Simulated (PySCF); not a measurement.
Identify the unknown among the candidates.

All candidates are C7H11OP.

* Valence photoelectron: vertical ionisation energy: 7.45 eV [ΔSCF CAM-B3LYP/def2-SVPD]
* 1H NMR: chemical shifts (computed TMS as zero) by class: 6.58 (1 H), 5.07 (1 H), 3.72 (3 H), 2.29 (3 H), 2.03 (3 H) ppm [GIAO PBE0/pcSseg-1]
* Dipole: 2.10 D [CAM-B3LYP/def2-SVPD]
* Rotational structure: rotational constants A, B, C: 1.875, 1.169, 0.734 GHz [PBE0-D3(BJ)/def2-SVP]
* 13C NMR: chemical shifts (computed TMS as zero) by class: 162.1 (1 C), 153.7 (1 C), 131.3 (1 C), 113.5 (1 C), 56.3 (1 C), 20.7 (1 C), 12.2 (1 C) ppm [GIAO PBE0/pcSseg-1]
* UV, first state: lowest singlet excitation: 4.17 eV (297 nm, f = 0.088) [TDDFT CAM-B3LYP/def2-SVPD]
* Polarisability: 114.4 au [CAM-B3LYP/def2-SVPD]
* NMR, other nuclei: isotropic shieldings of nuclei other than C and H, by class: 237 (1 O), 370 (1 P) ppm [GIAO PBE0/pcSseg-1]

Gas-phase values; electronic properties from PySCF, density fitting. Levels stand in brackets. One conformer (not necessarily the lowest) at the PBE0-D3(BJ)/def2-SVP geometry, without solvent, vibrations or thermal averaging. NMR classes are plain means over equivalent atoms (diastereotopic ones count apart unless rotation or inversion swaps them), as if these changed places fast.

**Question.** Which candidate is it?
A. `CC#CP(CC)C(C)=O`
B. `CC(C)(C)c1cpco1`
C. `C=CC1=C(OC)PCC1`
D. `C=C/C(OC)=P\C1CC1`
E. `COc1cc(C)[pH]c1C`

**Answer.** E. It is `COc1cc(C)[pH]c1C`. Numbering: `[CH3:1][O:2][c:3]1[cH:4][c:5]([CH3:6])[pH:7][c:8]1[CH3:9]`. 7 carbons fall into 7 classes; from least to most shielded: unsaturated ring carbon [C3] (162.1 ppm), unsaturated ring carbon [C5] (153.7 ppm), unsaturated ring CH carbon [C4] (131.3 ppm), unsaturated ring carbon [C8] (113.5 ppm), methoxy carbon [C1] (56.3 ppm), carbon bonded to C and 3 H [C6] (20.7 ppm), carbon bonded to C and 3 H [C9] (12.2 ppm). Hydrogen classes from least to most shielded: 1 H on an unsaturated ring CH carbon, C4 (6.58 ppm), 1 H on a ring phosphorus, P7 (5.07 ppm), 3 H on a methoxy carbon, C1 (3.72 ppm), 3 H on a carbon bonded to C and 3 H, C6 (2.29 ppm), 3 H on a carbon bonded to C and 3 H, C9 (2.03 ppm, a mean of values up to 0.9 ppm apart in this geometry). The other shieldings belong to: 237 ppm, oxygen bonded to 2 C [O2]; 370 ppm, ring phosphorus [P7]. The first electron is taken from the HOMO, whose largest Löwdin shares are 0.28 on an unsaturated ring carbon, 0.16 on an unsaturated ring carbon, 0.13 on an unsaturated ring carbon and 0.13 on the oxygen bonded to 2 C. The optimised geometry has point group C1 and is an asymmetric top.

The others, at the same levels:
- `C=CC1=C(OC)PCC1` fails: its computed lowest singlet excitation is 4.73 eV (262 nm, f = 0.521) (against 4.17 eV), static isotropic polarisability is 120.4 au (against 114.4 au) and dipole moment is 0.93 D (against 2.10 D).
- `CC(C)(C)c1cpco1` fails: it has 5 carbon classes against 7; its computed 13C shifts are 186.8 (1 C), 176.3 (1 C), 121.1 (1 C), 35.2 (1 C), 30.5 (3 C) ppm, 1H shifts are 8.67 (1 H), 6.69 (1 H), 1.31 (9 H) ppm and rotational constant A is 2.861 GHz (against 1.875 GHz).
- `CC#CP(CC)C(C)=O` fails: its computed 13C shifts are 226.9 (1 C), 115.4 (1 C), 79.9 (1 C), 33.8 (1 C), 23.0 (1 C), 10.8 (1 C), 6.3 (1 C) ppm, 1H shifts are 2.50 (3 H), 2.13 (3 H), 1.80 (2 H), 1.14 (3 H) ppm and rotational constant A is 1.444 GHz (against 1.875 GHz).
- `C=C/C(OC)=P\C1CC1` fails: its computed vertical ionisation energy is 7.75 eV (against 7.45 eV), static isotropic polarisability is 122.6 au (against 114.4 au) and rotational constant A is 2.189 GHz (against 1.875 GHz).

Each candidate is one conformer, not necessarily the lowest. The conformers computed, where there is a choice (atom-mapped SMILES and torsion angles):
- `[CH3:1][O:2][c:3]1[cH:4][c:5]([CH3:6])[pH:7][c:8]1[CH3:9]`: C1–O2–C3–C4 3°
- `[CH3:1][C:2]([CH3:3])([CH3:4])[c:5]1[cH:6][p:7][cH:8][o:9]1`: C1–C2–C5–C6 -1°
- `[CH3:1][C:2]#[C:3][P:4]([CH2:5][CH3:6])[C:7]([CH3:8])=[O:9]`: C3–P4–C5–C6 -74°, C3–P4–C7–C8 46°
- `[CH2:1]=[CH:2]/[C:3]([O:4][CH3:5])=[P:6]\[CH:7]1[CH2:8][CH2:9]1`: C1–C2–C3–O4 2°, C2–C3–O4–C5 180°, C3–P6–C7–C8 -152°

The conformers of `C=CC1=C(OC)PCC1` aren't listed.

Wall time of the runs with 20 atoms in the input: PBE0/pcSseg-1 NMR shielding (3 runs), 41 to 52 s each; PBE0-D3(BJ)/def2-SVP geometry optimisation (4 runs), 98 s to 4 min each; TDDFT CAM-B3LYP/def2-SVPD (3 runs), 3.1 to 4.1 min each. They ran on one thread of Arm Neoverse V1 or Intel Xeon Platinum 8488C. This isn't a like-for-like benchmark. The hosts were shared with other jobs.
